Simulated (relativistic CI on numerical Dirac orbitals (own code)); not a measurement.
**Sg LIII: q coefficients and field-shift factors**

Computed by Dirac-Coulomb-Breit CI, separate exchange-only KLI orbitals for each configuration, derivatives by finite differences, unscaled Slater integrals, QED left out (own radial code, finite nucleus).

CI space (outside the closed core [Ar] 3d10 4p6 4d10): 4s²4f⁸, 4s4f⁹, 4f¹⁰. Levels of other configurations are missing.

With x = (α/α₀)² − 1 an excitation energy changes as ω = ω₀ + qx; K = 2q/ω₀ is the relative enhancement. Terms are leading LS components, so labels can repeat. The field-shift factor is F = δν/δ⟨r²⟩ for the transition from the lowest level.

Lowest level 4s²4f⁸ ⁵G6.

```csv
Level,ω₀ (cm⁻¹),q (cm⁻¹),K,F (GHz/fm²)
4s²4f⁸ ³F4,15745,-1860,-0.236,0.188
4s²4f⁸ ³P2,69634,11100,0.319,5.42
4s²4f⁸ ³P0,145085,53640,0.739,17.7
4s²4f⁸ ⁷F5,192784,229100,2.38,56.8
4s²4f⁸ ⁷F6,198084,212500,2.15,53.8
4s²4f⁸ ⁷F3,210148,229600,2.18,57.6
4s²4f⁸ ⁵D4,233951,212900,1.82,55.5
4s²4f⁸ ³M10,237112,200200,1.69,54.4
4s²4f⁸ ⁵D1,242741,241200,1.99,61.4
4s²4f⁸ ³I7,245706,207300,1.69,55.5
4s²4f⁸ ³K8,264186,207600,1.57,56.8
4s²4f⁸ ³G5,269829,214400,1.59,57.9
4s²4f⁸ ³L9,273155,205300,1.5,57.1
```

At this charge energies of transitions that change n are usually good to better than 1 %, and those within a shell (Δn = 0) to a few per cent.
